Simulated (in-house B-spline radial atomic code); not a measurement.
Orbital energies and mean radii along the 25-electron series, configuration 1s2 2s2 2p6 3s2 3p6 3d3/2(4) 3d5/2(3). The effective charge is n√(-2ε), a non-relativistic measure. Computed with an all-electron radial atomic-structure program (B-spline basis): Dirac-Hartree-Fock, jj configuration that fills j = l - 1/2 first, finite nuclei.

| ion | Z | energy of 3p1/2 (Eh) | mean radius of 3p1/2 (bohr) | energy of 3s1/2 (Eh) | mean radius of 3s1/2 (bohr) | energy of 3p3/2 (Eh) | mean radius of 3p3/2 (bohr) | energy of 2p1/2 (Eh) | mean radius of 2p1/2 (bohr) | effective charge of 3p1/2 |
| --- | --- | --- | --- | --- | --- | --- | --- | --- | --- | --- |
| Ta48+ | 73 | -183.84 | 0.18671 | -191.82 | 0.19714 | -172.13 | 0.19949 | -512.9 | 0.064684 | 57.525 |
| W49+ | 74 | -191.04 | 0.1832 | -199.2 | 0.19355 | -178.55 | 0.19613 | -531.5 | 0.063469 | 58.64 |
| Re50+ | 75 | -198.4 | 0.17979 | -206.75 | 0.19006 | -185.1 | 0.19288 | -550.54 | 0.062284 | 59.76 |
| Os51+ | 76 | -205.94 | 0.17648 | -214.46 | 0.18667 | -191.76 | 0.18973 | -570.01 | 0.061128 | 60.884 |
| Ir52+ | 77 | -213.64 | 0.17325 | -222.35 | 0.18338 | -198.55 | 0.18667 | -589.92 | 0.059999 | 62.012 |
| Pt53+ | 78 | ? | ? | ? | ? | ? | ? | ? | ? | ? |
| Au54+ | 79 | -229.56 | 0.16707 | -238.65 | 0.17704 | -212.49 | 0.18082 | -631.12 | 0.057817 | 64.282 |
| Hg55+ | 80 | -237.79 | 0.1641 | -247.07 | 0.174 | -219.64 | 0.17803 | -652.42 | 0.056762 | 65.423 |
| Tl56+ | 81 | -246.2 | 0.1612 | -255.68 | 0.17103 | -226.92 | 0.17531 | -674.2 | 0.055731 | 66.57 |
| Pb57+ | 82 | -254.79 | 0.15838 | -264.46 | 0.16813 | -234.32 | 0.17266 | -696.47 | 0.054721 | 67.721 |
| Bi58+ | 83 | -263.57 | 0.15563 | -273.44 | 0.16531 | -241.85 | 0.17009 | -719.25 | 0.053732 | 68.878 |
| Po59+ | 84 | -272.53 | 0.15294 | -282.61 | 0.16255 | -249.5 | 0.16759 | -742.54 | 0.052763 | 70.04 |
| At60+ | 85 | -281.69 | 0.15032 | -291.98 | 0.15986 | -257.27 | 0.16515 | -766.36 | 0.051813 | 71.207 |
| Rn61+ | 86 | ? | ? | ? | ? | ? | ? | ? | ? | ? |
| Fr62+ | 87 | -300.61 | 0.14526 | -311.31 | 0.15465 | -273.2 | 0.16047 | -815.61 | 0.049968 | 73.56 |
| Ra63+ | 88 | -310.38 | 0.14281 | -321.28 | 0.15214 | -281.36 | 0.15822 | -841.08 | 0.049072 | 74.745 |
| Ac64+ | 89 | -320.35 | 0.14042 | -331.47 | 0.14967 | -289.64 | 0.15602 | -867.13 | 0.048191 | 75.936 |
| Th65+ | 90 | -330.54 | 0.13808 | -341.87 | 0.14727 | -298.05 | 0.15388 | -893.77 | 0.047327 | 77.134 |
| Pa66+ | 91 | ? | ? | ? | ? | ? | ? | ? | ? | ? |
| U67+ | 92 | -351.58 | 0.13354 | -363.34 | 0.1426 | -315.25 | 0.14975 | -948.91 | 0.045641 | 79.551 |

Problem. Fill in the row of Pt53+.

Solution. energy of 3p1/2 (Eh): -221.51; mean radius of 3p1/2 (bohr): 0.17012; energy of 3s1/2 (Eh): -230.41; mean radius of 3s1/2 (bohr): 0.18017; energy of 3p3/2 (Eh): -205.45; mean radius of 3p3/2 (bohr): 0.1837; energy of 2p1/2 (Eh): -610.29; mean radius of 2p1/2 (bohr): 0.058895; effective charge of 3p1/2: 63.145.

Problem. Fill in the row of Rn61+.

Solution. energy of 3p1/2 (Eh): -291.05; mean radius of 3p1/2 (bohr): 0.14776; energy of 3s1/2 (Eh): -301.54; mean radius of 3s1/2 (bohr): 0.15723; energy of 3p3/2 (Eh): -265.18; mean radius of 3p3/2 (bohr): 0.16278; energy of 2p1/2 (Eh): -790.71; mean radius of 2p1/2 (bohr): 0.050882; effective charge of 3p1/2: 72.381.

Problem. Fill in the row of Pa66+.

Solution. energy of 3p1/2 (Eh): -340.95; mean radius of 3p1/2 (bohr): 0.13578; energy of 3s1/2 (Eh): -352.5; mean radius of 3s1/2 (bohr): 0.1449; energy of 3p3/2 (Eh): -306.59; mean radius of 3p3/2 (bohr): 0.15179; energy of 2p1/2 (Eh): -921.03; mean radius of 2p1/2 (bohr): 0.046477; effective charge of 3p1/2: 78.339.

Problem. How does the screening of 3p1/2 change?

Solution. Z less the effective charge goes from 15.48 at Z = 73 to 12.45 at Z = 92; as the effective charge is taken from the energy by the non-relativistic formula, relativistic binding enters this too.

Time and hardware: 20 timed runs behind this needed 0.24 to 0.93 s of wall time each (median 0.38 s), on one thread (processor not recorded).
